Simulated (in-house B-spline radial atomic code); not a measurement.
A calculation on Bi²⁺: its settings, and results tabulated from the run. Computed with an all-electron radial atomic-structure program (B-spline basis): Dirac-Kohn-Sham B3LYP, spherical fractional occupations, Fermi nucleus of rms radius 5.5211 fm.

Command:
```bash
python run_scf.py task.json out
```
Settings (nuclear radius in fm, mass in u):
```
Z                83
configuration    [Xe] 4f14 5d10 6s2 6p1
hamiltonian      dirac
method           b3lyp
spin_polarised   False
nucleus          fermi
rms_radius       5.5211
atomic_mass      208.9804
speed_of_light   137.035999084
```

Output (hartree, bohr):
```
 radial grid: 80 intervals, B-splines of order 8, outer radius 60 bohr

 iter        energy (Eh)    residual
    1      -21572.667981    9.50e-01
    2      -21573.306472    1.53e-01
    3      -21573.700755    2.14e-02
    4      -21573.705393    1.04e-02
    5      -21573.705744    1.44e-03
    6      -21573.705772    9.76e-04
    7      -21573.705782    1.12e-04
    8      -21573.705782    5.19e-06
    9      -21573.705782    4.27e-07

 total energy                    -21573.70578
 kinetic                           25194.9525
 electron-nucleus                 -54615.6700
 Hartree                            8244.7335
 exact exchange                      -77.7371
 exchange-correlation               -319.9847

 first-order corrections (not in the total)
   Gaunt                            28.9532
   retardation                      -3.0709
   frequency dependence             -0.5932
   self-energy                      22.0482
   Uehling                          -4.7554
   Wichmann-Kroll                    0.2224
   recoil                            0.0336

 orbital      occ     eigenvalue          <r>       <r^2>       <1/r>       r_max    small
 1s1/2      2.000     -3329.7831     0.015797 0.000346452     103.166    0.009662  1.00e-01
 2s1/2      2.000      -599.5541    0.0657836  0.00518912     25.5728     0.05642  2.32e-02
 2p1/2      2.000      -576.1125    0.0538974  0.00364496     25.5288      0.0412  2.33e-02
 2p3/2      4.000      -490.8368    0.0629334  0.00482396     20.2418     0.04902  2.05e-02
 3s1/2      2.000      -145.7412     0.170986   0.0335931     9.37685      0.1587  7.84e-03
 3p1/2      2.000      -135.1038     0.161525    0.030492     9.28861      0.1478  7.79e-03
 3p3/2      4.000      -115.9634     0.177973   0.0367939     7.90512      0.1636  6.95e-03
 3d3/2      4.000       -98.4785     0.154521   0.0280282      7.8022      0.1269  6.83e-03
 3d5/2      6.000       -94.4268     0.159496   0.0297331     7.49666      0.1312  6.61e-03
 4s1/2      2.000       -34.2398     0.376959    0.160535     3.98436      0.3564  2.71e-03
 4p1/2      2.000       -29.5974     0.377805    0.162548     3.87545      0.3537  2.62e-03
 4p3/2      4.000       -24.8657     0.412192    0.193108     3.40066      0.3854  2.30e-03
 4d3/2      4.000       -17.2912     0.415903    0.199773      3.2051      0.3763  2.09e-03
 4d5/2      6.000       -16.4060     0.426917    0.210269     3.09801      0.3859  2.01e-03
 5s1/2      2.000        -6.6180     0.833282    0.777851     1.66308      0.7724  7.39e-04
 5p1/2      2.000        -4.9891     0.887061    0.886705     1.54263      0.8078  6.52e-04
 5p3/2      4.000        -4.0746     0.975558     1.07282     1.36883      0.8832  5.51e-04
 4f5/2      6.000        -6.5619     0.437714    0.228644     2.76675        0.34  1.65e-03
 4f7/2      8.000        -6.3587     0.443828    0.235003     2.72593      0.3445  1.62e-03
 5d3/2      4.000        -1.7769      1.20102     1.66309     1.09437       1.015  3.66e-04
 5d5/2      6.000        -1.6643      1.24273     1.78204     1.05339       1.046  3.43e-04
 6s1/2      2.000        -1.1666      2.07918      4.8488    0.619835       1.843  1.28e-04
 6p1/2      0.333        -0.7654      2.46596     6.86124    0.515765       2.134  8.86e-05
 6p3/2      0.667        -0.6682      2.73311     8.40941    0.459786       2.375  7.19e-05
```


For the Dirac Hamiltonian the kinetic term is c α·p + (β - 1)c².

Caution: exact exchange at fractional occupations of open shells leaves self-interaction of up to several eV.

Timing: the run behind this took 2.1 s (wall time) on one thread (processor not recorded).
